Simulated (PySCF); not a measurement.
Steps of a relaxation of Ce(MeCOO)3

Ce(MeCOO)3 (singlet in the valence; each metal's 4f electrons, 1 of them, lie in its core potential, out of spins and levels; a saddle point, relaxed within its symmetry). PySCF 2.14.0, RKS PBE, Ce lcecp-1-SVP with ECP47, O def2-SVP, C def2-SVP, H def2-SVP; non-relativistic Hamiltonian with scalar-relativistic core potentials where named; density fitting; no spin-orbit coupling. Origin of the start: template. Columns: position (Å) and force (eV/Å). Energies are counted from the last step; some of the 8 steps are shown. Forces carry noise of the integration grid, about 0.01 to 0.03 eV/Å.

Run from Python with OMP_NUM_THREADS=4. Where DIIS fails, smearing, a level shift and second-order steps follow.
It took 2.1 min on 4 threads of Arm Neoverse V2 (shared host), from the converged density of the start.

```xyz
22
step 0  E = 0.319 eV
Ce    0.0000    0.0000    0.0000     0.00    0.00    0.03
O     2.2978    0.0000    1.1000    -0.93    0.00    0.84
O     2.2978    0.0000   -1.1000    -0.94    0.00   -0.82
C     2.9278    0.0000    0.0000     0.53    0.00    0.00
C     4.4378    0.0001    0.0000    -0.56    0.00   -0.36
H     4.8010    0.0001   -1.0277     0.22    0.00   -0.46
H     4.8011    0.8901    0.5138     0.23    0.40    0.40
H     4.8011   -0.8899    0.5138     0.23   -0.40    0.40
O    -1.1489    1.9899    1.1000     0.46   -0.81    0.84
O    -1.1489    1.9899   -1.1000     0.47   -0.83   -0.81
C    -1.4639    2.5355    0.0000    -0.26    0.46   -0.01
C    -2.2189    3.8432    0.0000     0.28   -0.48   -0.36
H    -2.4006    4.1578   -1.0277    -0.11    0.19   -0.46
H    -3.1713    3.7128    0.5138    -0.46    0.00    0.40
H    -1.6298    4.6028    0.5138     0.23    0.40    0.40
O    -1.1489   -1.9899    1.1000     0.46    0.81    0.84
O    -1.1489   -1.9899   -1.1000     0.47    0.83   -0.81
C    -1.4639   -2.5355    0.0000    -0.26   -0.46   -0.01
C    -2.2188   -3.8432    0.0000     0.28    0.48   -0.36
H    -2.4005   -4.1578   -1.0277    -0.11   -0.19   -0.46
H    -1.6297   -4.6029    0.5138     0.23   -0.40    0.40
H    -3.1712   -3.7129    0.5138    -0.46    0.00    0.40
```

```xyz
22
step 2  E = 0.056 eV
Ce    0.0000    0.0000    0.0008     0.00    0.00    0.03
O     2.2369    0.0000    1.1077    -0.07    0.00   -0.20
O     2.2296    0.0000   -1.1198    -0.09    0.00    0.20
C     2.8778    0.0000   -0.0087    -0.30    0.00   -0.03
C     4.3904    0.0001   -0.0129     0.04    0.00    0.08
H     4.7848    0.0001   -1.0479    -0.04    0.00    0.11
H     4.7664    0.8893    0.5406    -0.08   -0.09   -0.08
H     4.7664   -0.8892    0.5406    -0.08    0.09   -0.08
O    -1.1184    1.9371    1.1077     0.03   -0.07   -0.21
O    -1.1148    1.9308   -1.1198     0.04   -0.08    0.21
C    -1.4389    2.4922   -0.0087     0.15   -0.26   -0.03
C    -2.1953    3.8022   -0.0129    -0.02    0.03    0.08
H    -2.3925    4.1438   -1.0479     0.02   -0.04    0.12
H    -3.1533    3.6831    0.5406     0.12   -0.03   -0.08
H    -1.6132    4.5724    0.5406    -0.04   -0.11   -0.08
O    -1.1184   -1.9372    1.1077     0.03    0.07   -0.21
O    -1.1147   -1.9309   -1.1198     0.04    0.08    0.21
C    -1.4389   -2.4923   -0.0087     0.15    0.26   -0.03
C    -2.1952   -3.8022   -0.0129    -0.02   -0.03    0.08
H    -2.3924   -4.1438   -1.0479     0.02    0.04    0.12
H    -1.6130   -4.5724    0.5406    -0.04    0.11   -0.08
H    -3.1532   -3.6832    0.5406     0.12    0.03   -0.08
```

```xyz
22
step 5  E = 0.000 eV
Ce    0.0000    0.0000    0.0023     0.00    0.00    0.04
O     2.1888    0.0000    1.1019    -0.01    0.00    0.01
O     2.1796    0.0000   -1.1237     0.01    0.00   -0.02
C     2.8240    0.0000   -0.0146     0.00    0.00   -0.01
C     4.3321    0.0001   -0.0104     0.00    0.00    0.00
H     4.7339    0.0001   -1.0385     0.00    0.00    0.00
H     4.6967    0.8889    0.5422     0.00    0.00    0.00
H     4.6967   -0.8888    0.5422     0.00    0.00    0.00
O    -1.0944    1.8955    1.1020     0.00   -0.01    0.00
O    -1.0898    1.8876   -1.1237    -0.01    0.00    0.00
C    -1.4120    2.4456   -0.0146     0.00    0.00   -0.01
C    -2.1661    3.7517   -0.0104     0.00    0.01    0.00
H    -2.3670    4.0997   -1.0385     0.00    0.00    0.00
H    -3.1181    3.6230    0.5422     0.00    0.00    0.00
H    -1.5786    4.5118    0.5422     0.00    0.00    0.00
O    -1.0944   -1.8955    1.1020     0.00    0.01    0.00
O    -1.0898   -1.8876   -1.1237    -0.01    0.00    0.00
C    -1.4120   -2.4457   -0.0146     0.00    0.00   -0.01
C    -2.1660   -3.7518   -0.0103     0.00   -0.01    0.00
H    -2.3669   -4.0997   -1.0385     0.00    0.00    0.00
H    -1.5785   -4.5119    0.5422     0.00    0.00    0.00
H    -3.1181   -3.6231    0.5422     0.00    0.00    0.00
```

Question: Where does the relaxation end?

Answer: It converges at step 7 in C3v:
```xyz
22
step 7  E = 0
Ce    0.0000    0.0000    0.0011
O     2.1870    0.0000    1.0987
O     2.1822    0.0000   -1.1274
C     2.8243    0.0000   -0.0173
C     4.3325    0.0001   -0.0089
H     4.7368    0.0001   -1.0360
H     4.6943    0.8891    0.5452
H     4.6943   -0.8890    0.5452
O    -1.0935    1.8940    1.0987
O    -1.0911    1.8898   -1.1274
C    -1.4122    2.4459   -0.0172
C    -2.1663    3.7521   -0.0089
H    -2.3685    4.1022   -1.0360
H    -3.1171    3.6208    0.5452
H    -1.5773    4.5099    0.5452
O    -1.0935   -1.8940    1.0987
O    -1.0911   -1.8898   -1.1274
C    -1.4121   -2.4460   -0.0172
C    -2.1662   -3.7521   -0.0089
H    -2.3683   -4.1022   -1.0360
H    -1.5772   -4.5099    0.5452
H    -3.1170   -3.6209    0.5452
```

Question: How did the contacts change?

Answer: 
| contact | start (Å) | end (Å) |
| --- | --- | --- |
| Ce1–O2 (MeCOO) | 2.547 | 2.447 |
| Ce1–O9 (MeCOO) | 2.547 | 2.447 |
| Ce1–O16 (MeCOO) | 2.547 | 2.447 |


An lcecp potential fixes the number of 4f electrons, so in runs with it no electron can move into or out of that shell.
